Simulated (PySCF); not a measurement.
Species: C2H5BrOSi.
Cartesian coordinates in Å at the PBE0-D3(BJ)/def2-SVP level; atoms count from 1:
```
atom  x, y, z in Å
C1    -1.4843   -0.2153    0.1300
C2    -0.1959   -0.3913   -0.6121
O3    -0.0996   -0.9762   -1.6675
Si4    1.4891    0.3054    0.0313
Br5    1.2439    1.4208    1.9521
H6    -2.3001   -0.7307   -0.3947
H7    -1.7102    0.8597    0.2250
H8    -1.3810   -0.5964    1.1594
H9     2.0331    1.2339   -0.9961
H10    2.4148   -0.8395    0.2475
```

The calculation used TDDFT CAM-B3LYP/def2-SVPD, vertical, gas phase, core orbitals frozen in the response in PySCF 2.14.0, density-fitted response routines. Relativistic effects, spin–orbit coupling among them, are left out although an element past zinc is present.

Transition dipole moments from the ground state, in atomic units and in the frame of the coordinates above (overall signs are arbitrary), for the states with f of 0.002 or more among the lowest 8:

```
state  E (hartree)      μx      μy      μz
   S2       0.2259   0.319   0.147   0.154
   S3       0.2451  -0.153   0.062   0.156
   S4       0.2493  -0.128  -0.002   0.092
   S5       0.2546  -0.058   0.252  -0.140
   S6       0.2571  -0.027   0.175  -0.099
   S7       0.2701  -0.659  -0.161  -0.080
   S8       0.2741  -0.609  -0.357  -0.395
```

**Question.** What oscillator strength does each state have?

**Answer.** f = (2/3) ΔE |μ|² with ΔE in hartree (27.2114 eV).

```tsv
state	|μ|² (au)	|μ| (D)	f
S2	0.147	0.97	0.022
S3	0.051	0.58	0.008
S4	0.025	0.40	0.004
S5	0.087	0.75	0.015
S6	0.041	0.52	0.007
S7	0.467	1.74	0.084
S8	0.654	2.06	0.119
```

**Question.** Which bond between heavy atoms lies closest to the direction of the S8 transition dipole?

**Answer.** C2–Si4, at 12° from it; next C2–O3 at 55°.

**Question.** What angle do the transition dipoles of S2 and S8 make?

**Answer.** |cos θ| = |μa·μb| / (|μa| |μb|) = 0.99, so θ ≈ 8° (taken between 0 and 90°, since the signs are arbitrary).

**Question.** What peak molar absorption coefficient would the strongest computed level give as a lone Gaussian band 0.3 eV wide at half height?

**Answer.** ε(max) = 2.175×10⁸ f / FWHM, with the width in cm⁻¹. S8: 2.175×10⁸ × 0.1195 / 2420 ≈ 11000 L mol⁻¹ cm⁻¹.

All these states lie below the vertical ionisation energy of 9.46 eV (ΔSCF).

One conformer stands for the species.

Timing: the TDDFT CAM-B3LYP/def2-SVPD run behind this (10 atoms in its input) took 3.7 min of wall time on one thread of Intel Xeon at 2.5 GHz, with a peak memory of 0.8 GiB. The host was shared, so the time is rough.
